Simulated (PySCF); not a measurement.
Correlation energy of Po (polonium, neutral)

[Xe] 4f14 5d10 6s2 6p3 7s1, high-spin 5S determinant (an excited configuration). All numbers are calculated (PySCF 2.14, scalar relativity through the core potential, in aug-cc-pVTZ-PP with one added diffuse shell each of d, f type with ECP60MDF (6s5p5d3f, 67 functions)). Frozen: 5s2 5p6 5d10; 6 electrons correlated.

| level | correlation energy (mhartree) |
| --- | --- |
| CCSD | -73.35 |
| (T) | -2.41 |
| CCSD(T) | -75.76 |

Diagnostics: T1 = 0.010, D1 = 0.0333, largest double amplitude 0.029.

Spin-orbit coupling is strong in this species (close to jj coupling), so the high-spin LS determinant is a model state, not a physical level. The outer electron is Rydberg-like, and this basis confines it to a smaller radius and binds it less than a complete one would.

Cost of the coupled-cluster step: about 5 core-seconds, for 6 correlated electrons.

Spin-orbit coupling is strong in this species, so the high-spin LS determinant is a model state.
